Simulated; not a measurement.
Results of a calculation; reference values are marked as such.
All-electron atom: Fl in [Rn] 5f14 6d10 7s2 7p2 (a chosen configuration; the ground configuration is not known).

Code: a radial shooting solver on a logarithmic mesh with Libxc functionals. Model: scalar-relativistic Kohn-Sham, LDA (Slater exchange, VWN5 correlation), spin-polarised, spherical densities, finite nucleus; open shells are filled with parallel spins first (spin-orbit coupling, left out, can overturn this in heavy ions); Fermi nuclear charge, rms radius 6.1 fm (estimated from 0.836 A^(1/3) + 0.57 fm).

Energy parts (eV):
total: -1339005.50
kinetic: 1800338.20
electron-nucleus: -3594312.28
Hartree: 473568.55
exchange-correlation: -18599.98

Orbitals (lengths in bohr, moments of r in powers of bohr):
orbital  occ.  eigenvalue (eV)      <r^2>
1s up       1        -201681.3  0.0001319
1s down     1        -201681.3  0.0001319
2s up       1        -41431.59   0.001913
2s down     1        -41431.58   0.001913
2p up       3        -30726.83   0.002035
2p down     3        -30726.82   0.002035
3s up       1        -11154.79    0.01251
3s down     1        -11154.79    0.01251
3p up       3        -8306.975    0.01527
3p down     3        -8306.969    0.01527
3d up       5        -6640.390    0.01310
3d down     5        -6640.385    0.01310
4s up       1        -3215.629    0.05582
4s down     1        -3215.621    0.05582
4p up       3        -2294.923    0.07167
4p down     3        -2294.914    0.07167
4d up       5        -1661.844    0.07739
4d down     5        -1661.835    0.07739
4f up       7        -1082.616    0.06958
4f down     7        -1082.608    0.06958
5s up       1        -850.9683     0.2134
5s down     1        -850.9541     0.2134
5p up       3        -542.0943     0.2898
5p down     3        -542.0794     0.2898
5d up       5        -309.7578     0.3703
5d down     5        -309.7388     0.3703
6s up       1        -162.7982     0.8663
6s down     1        -162.7618     0.8663
5f up       7         -98.4731     0.5242
5f down     7         -98.4481     0.5242
6p up       3         -77.7361      1.365
6p down     3         -77.6941      1.363
6d up       5         -17.3401      2.773
6d down     5         -17.1274      2.722
7s up       1         -15.9071      5.346
7s down     1         -15.3006      5.225
7p up       2          -3.7887      14.39
7p down     0          -2.8559      15.47

The highest occupied level is 7p up at -3.789 eV. The spin density at the nucleus is -91.59 e/bohr^3 (1s -2.10, 2s 0.90, 3s 0.38, 4s -0.05, 5s 0.11, 6s 0.50, 7s -91.33). Spin moment in Bohr magnetons: 2. Summed over all electrons, <r^2> = 92.50 bohr^2, which gives a Langevin (diamagnetic) susceptibility term of -73.3 x 10^-6 cm^3/mol. The electron density at the nucleus is 4.863e+07 e/bohr^3 (large components only).

Cost: the calculation behind this took 0.49 s (wall time) on one thread (processor not recorded).
